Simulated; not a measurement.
The numbers below are computed, except where a source is named.
Th2+, 88 electrons, occupied as [Rn] 5f1 6d1 (the NIST ground configuration).

Code: a radial shooting solver on a logarithmic mesh with Libxc functionals. Model: scalar-relativistic Kohn-Sham, r2SCAN, spin-unpolarised, spherical densities, finite nucleus; meta-GGA in the generalised Kohn-Sham scheme; Fermi nuclear charge, rms radius 5.7848 fm.

Energy parts (hartree):
total: -26435.9421
kinetic: 30782.5765
electron-nucleus: -66609.4269
Hartree: 9844.6001
exchange-correlation: -453.6918

Orbitals (lengths in bohr, moments of r in powers of bohr; r(90%) holds 90 % of the orbital's charge):
| orbital | occ. | eigenvalue (hartree) | <r^4> | r(90%) | <1/r> | <r> |
|---|---|---|---|---|---|---|
| 1s | 2 | -4044.091 | 2.204e-07 | 0.0261 | 117.9 | 0.01410 |
| 2s | 2 | -751.5043 | 0.00003049 | 0.0924 | 27.80 | 0.05922 |
| 2p | 6 | -629.2374 | 0.00002718 | 0.0897 | 23.49 | 0.05487 |
| 3s | 2 | -189.1062 | 0.001075 | 0.224 | 10.28 | 0.1526 |
| 3p | 6 | -154.8360 | 0.001264 | 0.234 | 9.053 | 0.1564 |
| 3d | 10 | -123.9367 | 0.0009765 | 0.220 | 8.411 | 0.1423 |
| 4s | 2 | -48.08323 | 0.02202 | 0.474 | 4.468 | 0.3317 |
| 4p | 6 | -36.83544 | 0.03026 | 0.514 | 3.957 | 0.3561 |
| 4d | 10 | -25.08247 | 0.03857 | 0.548 | 3.571 | 0.3705 |
| 4f | 14 | -12.51952 | 0.04700 | 0.576 | 3.219 | 0.3704 |
| 5s | 2 | -10.86258 | 0.4202 | 0.988 | 1.984 | 0.6997 |
| 5p | 6 | -7.44515 | 0.6905 | 1.12 | 1.719 | 0.7864 |
| 5d | 10 | -3.71737 | 1.496 | 1.36 | 1.415 | 0.9325 |
| 6s | 2 | -2.08816 | 10.61 | 2.22 | 0.8406 | 1.561 |
| 6p | 6 | -1.26998 | 23.97 | 2.73 | 0.6774 | 1.898 |
| 6d | 1 | -0.49044 | 139.4 | 4.26 | 0.4457 | 2.851 |
| 5f | 1 | -0.48310 | 26.32 | 2.73 | 0.8152 | 1.655 |

The highest occupied level is 5f at -13.146 eV. Summed over all electrons, <r^2> = 62.97 bohr^2, which gives a Langevin (diamagnetic) susceptibility term of -49.9 x 10^-6 cm^3/mol.

Cost: the calculation behind this needed 0.24 s of wall time on one thread (processor not recorded).
